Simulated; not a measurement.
U4+, configuration [Rn] 6f2 (not the ground configuration). Calculated with a radial shooting solver on a logarithmic mesh with Libxc functionals: Dirac Kohn-Sham, PBE, spin-unpolarised, spherical densities, finite nucleus; open shells fill j = l - 1/2 first; Fermi nuclear charge, rms radius 5.8571 fm.

Spin-orbit splittings of the eigenvalues, e(l+1/2) - e(l-1/2), with zeta = 2 splitting/(2l+1) and mean radii in bohr:

shell,occ.,splitting (eV),zeta (eV),<r> j=l-1/2,<r> j=l+1/2
2p,6,3826,2551,0.04577,0.05599
3p,6,881.6,587.7,0.1382,0.1566
3d,10,178.9,71.56,0.1351,0.1405
4p,6,229.9,153.3,0.3183,0.3548
4d,10,42.31,16.92,0.3516,0.3625
4f,14,11.03,3.151,0.3518,0.3572
5p,6,54.83,36.55,0.6927,0.7696
5d,10,8.309,3.324,0.8565,0.8826
5f,0,1.153,0.3293,1.213,1.232
6p,6,11.29,7.527,1.526,1.695
6f,2,0.1465,0.04184,3.547,3.578

Timing: the calculation behind this took 0.19 s of wall time on one thread (processor not recorded).
